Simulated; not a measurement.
Reactions of `OP[SiH2][GaH2]`.

Calculated with an electronic-structure code (gas phase, PBE0-D4/def2-TZVP geometries, no zero-point term in ΔE). CCSD(T)/CBS is the MP2 limit (def2-TZVPP, def2-QZVPP) plus CCSD(T) − MP2 in def2-TZVPP, frozen cores. This one scheme is used for every species. DFT in def2-TZVPP. For Ga outer-core shells are correlated without core-valence functions, which leaves a few kJ/mol of doubt a bond. Scalar relativity is left out up to krypton. Each species was taken in one conformer, which may not be the lowest. Close contacts that the SMILES don't draw, and that count in the energies: Ga···O 2.19 Å in `OP[SiH2][GaH2]`; Ga···S 2.53 Å in `S[PH][GaH2]`.

```tsv
reaction	ωB97M-V (kcal/mol)	CCSD/CBS(def2) (kcal/mol)	MP2/CBS(def2) (kcal/mol)	B2PLYP (kcal/mol)
`OP[SiH2][GaH2]` + `CCCl` → `CC[SiH2]PO` + `[Cl][GaH2]`	-30.5	-31.0	-31.8	-31.0
`OP[SiH2][GaH2]` + `[NH2][Al]([F])[PH2]` → `[NH2][Al]([F])[PH]O` + `P[SiH2][GaH2]`	12.1	10.9	12.0	10.5
`OP[SiH2][GaH2]` + H₂O → `OPO` + `[SiH3][GaH2]`	0.7	1.5	3.4	-0.7
`OP[SiH2][GaH2]` + `PS` → `S[PH][GaH2]` + `OP[SiH3]`	-0.8	-1.8	-3.6	-1.9
`OP[SiH2][GaH2]` + `O[SiH2][AlH2]` → `OPO` + `[AlH2][SiH2][SiH2][GaH2]`	13.4	13.3	14.1	12.8
`OP[SiH2][GaH2]` + SiH₄ → `OP[SiH2][SiH3]` + `[GaH3]`	13.3	12.7	13.8	12.4
`OP[SiH2][GaH2]` + dimethylamine → `C[N](C)[GaH2]` + `OP[SiH3]`	0.7	-1.4	-2.7	-2.2
`OP[SiH2][GaH2]` + `CCSC=O` → `O=C[S][GaH2]` + `CC[SiH2]PO`	-14.9	-16.3	-16.5	-15.9
`OP[SiH2][GaH2]` + H₂S → `OPS` + `[SiH3][GaH2]`	3.6	3.3	3.2	1.9
`OP[SiH2][GaH2]` + `[AlH2][SiH2]S` → `[AlH2][SiH2][SiH2][GaH2]` + `OPS`	11.8	10.9	11.2	9.8
```

**Question.** Give the CCSD(T)/CBS values in the same order. (Best estimate.)

**Answer.** The calculation gave: -29.9, 11.8, 3.0, -2.3, 13.3, 13.4, -1.2, -15.3, 3.9, 10.8 kcal/mol.

Largest T1 diagnostic: 0.016, for `O=C[S][GaH2]`.

Wall-clock times of runs on species here (3 to 14 atoms): PBE0-D4/def2-TZVPP single point (25 runs), 0.2 to 6 s each on 2 to 4 threads; PBE0-D4/def2-TZVP vibrational analysis (23 runs), 0.8 s to 3.9 min each on 2 to 4 threads, plus one NVIDIA H100 GPU for one of the runs. They ran on various AMD EPYC, Arm Neoverse and Intel Xeon processors (where recorded). Some hosts and some GPUs were shared with other jobs. The program was a development build.
